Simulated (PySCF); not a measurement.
Predicted microwave data (PySCF 2.14.0, PBE0-D3(BJ)/def2-SVP geometry optimisation, gas phase) for one isomer of C6H8Si:

* Rotational constants: A = 5351, B = 1492, C = 1183 MHz
* Dipole components: |μa| = 0.93 D, |μb| = 0.00 D, |μc| = 0.00 D
* Inertial defect: -5.89 u·Å²
* κ: -0.85

Question: Which structure is it? (One computed conformer of each.)
A. SiPhH3, `c1ccc([SiH3])cc1`
B. Si(CCH)2Me2, `C#C[Si](C)(C)C#C`
C. `C#C[SiH]1CC=CC1`

Answer: A. It is [H][Si]([H])([H])c1ccccc1, an asymmetric top. The candidates at the same level (rigid rotor, commonest isotopes):

```tsv
SMILES	A (MHz)	B (MHz)	C (MHz)	μa (D)	μb (D)	μc (D)	Δ (u·Å²)	point group	rotor
[H][Si]([H])([H])c1ccccc1	5351	1492	1183	0.93	0.00	0.00	-5.89	near Cs	asymmetric top
C#C[SiH]1CC=CC1	4331	1498	1334	0.06	0.00	0.36	-75.24	Cs	asymmetric top
C#C[Si](C)(C)C#C	2313	1642	1380	0.01	0.45	0.00	-160.23	–	asymmetric top
```

`C#C[SiH]1CC=CC1` has A 19 % too low; `C#C[Si](C)(C)C#C` has A 57 % too low. No structure here is proved a minimum.

Run times: 3 timed runs behind this (PBE0-D3(BJ)/def2-SVP geometry optimisation; inputs of 15 atoms) took 54 s to 2.3 min of wall time each, on one thread of AMD EPYC (where recorded). Some hosts were shared with other jobs, which can slow a run.
